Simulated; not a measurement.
Results at the PBE0-D4/def2-TZVP geometry: HOMO–LUMO gap (PBE/def2-TZVPP) 4.46 eV; size of the dipole moment (PBE/def2-TZVPP) 1.60 D; HOMO–LUMO gap (PBE0/def2-TZVPP) 6.44 eV.

(1) Which molecule gave them?
A. `C#CC(C)F`
B. `FC1(F)O[SiH2][SiH2]1`
C. `C[CH](F)[ZnH]`
D. `CN(C)[CH2][AlH2]`

Results:

(1) C. The others give `CN(C)[CH2][AlH2]`: 2.69, 0.93, 4.79; `C#CC(C)F`: 6.10, 1.75, 8.43; `FC1(F)O[SiH2][SiH2]1`: 5.54, 2.97, 7.61.

Wall times of runs on species here: PBE0-D4/def2-TZVP vibrational analysis (2 runs), 3.2 to 5.3 min each. They ran on 2 to 4 threads of Arm Neoverse V1 (where recorded). Some shared hosts; development build.
